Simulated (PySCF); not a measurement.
CH₃F₃OSi, SMILES [Si](F)(O)(F)CF. Heavy atoms are numbered as in [OH:1][Si:2]([F:3])([F:4])[CH2:5][F:6]. Hydrogens are named by the atom that carries them.

The structure is a stationary point at ωB97X-D3(BJ)/def2-SVP. This is a generated structure with no PubChem entry under its InChIKey; it may be hypothetical. The values are those of a single conformer.

These are M06-2X/def2-TZVP in PySCF values and carry that method's errors.

ESP charges are fitted to the potential on shells at 1.4 to 2.0 van der Waals radii. Atomic charges (e), one atom of each kind:

```csv
atom,ESP fit,Löwdin,meta-Löwdin,IAO
O1 (OH),-0.61,-0.08,-0.75,-0.81
Si2,0.99,-0.06,1.65,1.81
F3,-0.30,0.02,-0.50,-0.54
C5 (CH2),-0.39,-0.41,-0.20,-0.31
F6,-0.16,0.05,-0.33,-0.34
H on O1,0.40,0.20,0.37,0.39
H on C5,0.19,0.13,0.14,0.17
```

Computed Mayer and Wiberg (Löwdin basis) orders of the bonds:
```tsv
bond	Mayer	Wiberg
O1–Si2	1.25	1.71
Si2–F3	1.10	1.69
Si2–F4	1.10	1.69
Si2–C5	1.00	1.07
C5–F6	0.91	1.61
```
